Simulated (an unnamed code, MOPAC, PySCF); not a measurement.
Pair of molecules: GeH4 (SMILES [GeH4]) (first 5 atoms) with CH6Si (SMILES C[SiH3]); geometry from B3LYP-D3(BJ)/def2-TZVP, rigid monomers moved along the line of their centres of mass till Ge1···H10 is 2.91 Å.
(charge 0, multiplicity 1):
```
atom    x (Å)    y (Å)    z (Å)
----  -------  -------  -------
Ge     0.1870  -0.1501   0.2054
H      0.7029  -1.1953   1.2046
H      0.8688  -0.3583  -1.1547
H      0.4969   1.2577   0.7319
H     -1.3327  -0.3117   0.0450
C     -1.2587   0.3145   3.5921
Si     0.4925  -0.0857   4.1348
H     -1.4213   1.3934   3.5672
H     -1.9840  -0.1206   4.2822
H     -1.4667  -0.0814   2.5970
H      1.4825   0.5698   3.2477
H      0.7294  -1.5491   4.0987
H      0.7225   0.3910   5.5208
```

Counterpoise-corrected where a basis set is named; no monomer relaxation.

Correlated levels freeze the cores. Filled d and f shells under p-block atoms count as core. CBS: X⁻³ extrapolation of the correlation energy, Hartree–Fock from the larger set. The state reached by PM7 isn't checked; PM7 holds dispersion and hydrogen-bond terms.

Codes used: the unnamed code with Gaussian orbitals; MOPAC for PM7 (differences of heats of formation); PySCF for the dispersion terms. Values without a source in brackets are computed.

```
level                                                 interaction energy (meV)
----------------------------------------------------  ------------------------
PM7                                                                      -20.1
HF/def2-SVPD                                                             138.5
r2SCAN/def2-TZVPPD                                                         8.9
r2SCAN-D3(BJ)/def2-TZVPPD                                                -22.2
wB97X-V/def2-TZVPPD                                                      -25.6
wB97M-V/def2-TZVPPD                                                      -34.4
MP2/def2-SVPD                                                             10.9
CCSD/def2-SVPD                                                            25.6
MP2/CBS(def2-SVPD, def2-TZVPPD) + ΔCCSD(T)/def2-SVPD                       ___
```

Some entries are withheld; supply them.


- MP2/CBS(def2-SVPD, def2-TZVPPD) + ΔCCSD(T)/def2-SVPD, interaction energy (meV): -15.1
